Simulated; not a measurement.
Reactions of `C[CH2][In]([F])[SH]`.

Calculated with an electronic-structure code (gas phase, PBE0-D4/def2-TZVP geometries, no zero-point term in ΔE). CCSD(T)/CBS adds triple-zeta CCSD(T) − MP2 to the extrapolated MP2 energy (def2 sets, frozen cores). This one scheme is used for every species. DFT in def2-TZVPP. def2 core potentials past Kr. For Br, Cd, In outer-core shells are correlated without core-valence functions, which leaves a few kJ/mol of doubt a bond. Scalar relativity is left out up to krypton. Each species was taken in one conformer, which may not be the lowest.

```
                                                                           reaction  ωB97X-V (eV)
     `C[CH2][In]([F])[SH]` + `CO[SiH](S)Cl` → `[F][In]([SH])[SH]` + `CC[SiH](Cl)OC`         -0.53
                           `C[CH2][In]([F])[SH]` + HBr → `[F][In]([SH])[Br]` + `CC`         -1.52
       `C[CH2][In]([F])[SH]` + `F[SiH2][SiH3]` → `[F][InH][SH]` + `CC[SiH2][SiH2]F`         -0.17
`C[CH2][In]([F])[SH]` + `[CH3][Cd][NH2]` → `[NH2][In]([F])[SH]` + `C[CH2][Cd][CH3]`          0.06
        `C[CH2][In]([F])[SH]` + `CC(=O)N(C)C` → `C[N](C)[In]([F])[SH]` + `CCC(C)=O`          0.40
           `C[CH2][In]([F])[SH]` + `OBS[SiH3]` → `[OH][In]([F])[SH]` + `CCBS[SiH3]`          0.81
```

Q: Give the CCSD(T)/CBS values in the same order. (Estimate.)

A: The calculation gave: -0.48, -1.47, -0.07, 0.07, 0.33, 0.83 eV.

Largest T1 diagnostic: 0.016, for `[OH][In]([F])[SH]`.

Wall-clock times of runs on species here (2 to 15 atoms): PBE0-D4/def2-TZVPP single point (19 runs), 0.5 to 38 s each on 2 to 4 threads, plus one NVIDIA H100 GPU for 3 of the runs; PBE0-D4/def2-TZVP vibrational analysis (14 runs), 3.5 s to 6.2 min each on 2 to 4 threads, plus one NVIDIA H100 GPU for 2 of the runs. They ran on various AMD EPYC, Arm Neoverse and Intel Xeon processors (where recorded). Some hosts and some GPUs were shared, and the program was a development build.
